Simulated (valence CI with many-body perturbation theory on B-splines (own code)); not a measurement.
**Bh26+: key properties**

Calculated by configuration interaction combined with many-body perturbation theory (CI+MBPT): three valence electrons over a frozen Dirac-Fock core [Xe] 4f14 5d10, radial functions for each j: 7 s, 7 p, 7 d, 7 f, 4 g, 2 h, with the one-electron correlation potential Σ1, the two-electron term Σ2, the three-electron term Σ3, Breit, model QED; selected CI, second order for the rest, scaled by the run's own slope (own B-spline code, finite nucleus).

No measured spectrum was set against this ion. As an estimate, large intervals hold to a few tenths of a per cent, small ones and those within an open d or f shell to about a per cent. Excitations out of the core, of the other parity, are not computed and may begin above about 142 eV (a cautious bound); beyond it only levels of the ground parity were kept, without lifetimes. The start configuration was taken from a lighter ion of the sequence.

Levels are named by their leading jj configuration (3d3/2^4 stands for four electrons in 3d with j = 3/2), which in mixed levels can hold well under half, so a name can repeat and another be missing.

Rates and lifetimes use the calculated energies. Strong lines usually hold to 10 to 20 %, long lifetimes can be off by a factor of two.

(1) What is the ground level?

(2) Among levels below 1146700 cm⁻¹, which E1 lines absorb most strongly from the ground level?

(3) Where does the other parity begin?

(4) What is the ionisation energy?

(5) How well does LS coupling describe the low levels?

Results:

(1) (5f5/2^2 6s) J=7/2, composition 85 % 5f2 6s 4H + 14 % 5f2 6s 2G, g = 0.700.

(2) to (5f5/2^2 6p3/2) J=5/2 at 11.90 nm, f = 0.289; to (5f5/2^2 6p3/2) J=7/2 at 12.09 nm, f = 0.253; to (5f5/2^2 6p3/2) J=9/2 at 12.06 nm, f = 0.207.

(3) At (5f5/2^3) J=9/2, 4199 cm⁻¹.

(4) 651.23 eV.

(5) Among the lowest 20 levels the leading LS term, summed over configurations, holds 61 % on average. For single configurations the figures are 61 % in LS and 94 % in jj coupling. Terms mix most in the J = 9/2 level at 59752 cm⁻¹, where the leading one holds 35 %.

Cost: the run behind this took 2 min on one thread of Intel Xeon at 2.3 GHz. The host was shared with other jobs, which can slow a run.
